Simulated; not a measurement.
Input (BHLYP/def2-TZVPD):

Input:
```yaml
crystal:
  periodic: [false, false, false]
  atoms:
    - {symbol: Ag, position_ang: [0.00000000, 0.00000000, 0.00000000]}
basis:
  gaussian:
    orbitals: def2-TZVPD
hamiltonian:
  xc: {name: BHLYP}
total_charge: -1
scf: {lower_state_search: full}
```

End of the output:

```
integrals: 0.01 GiB planned
439 factors; their error is unknown
mean field: 0.10 GiB planned
mean field evaluation 1: about -3994.9523 eV, gradient 4.6e1 eV
mean field evaluation 2: about -3994.1162 eV, gradient 5.3e1 eV
mean field evaluation 4: about -3997.5835 eV, gradient 1.2e-1 eV
mean field evaluation 8: about -3997.6369 eV, gradient 4.3e-4 eV
mean field evaluation 16: about -3991.2568 eV, gradient 7.0e1 eV
mean field evaluation 32: about -3997.6369 eV, gradient 1.4e-1 eV
mean field -3997.63688970 eV, -146.9104460008 hartree, gradient 1.2e-5 eV, S^2 0.000000; 2 other end points of the search recorded, 0 dependent functions left out
reference -3997.63698404 eV, -146.9104494678 hartree; 10, 10 occupied and 30, 30 virtual orbitals, 439 factors
Total energy: -3997.63698404 eV, -146.9104494678 hartree
```
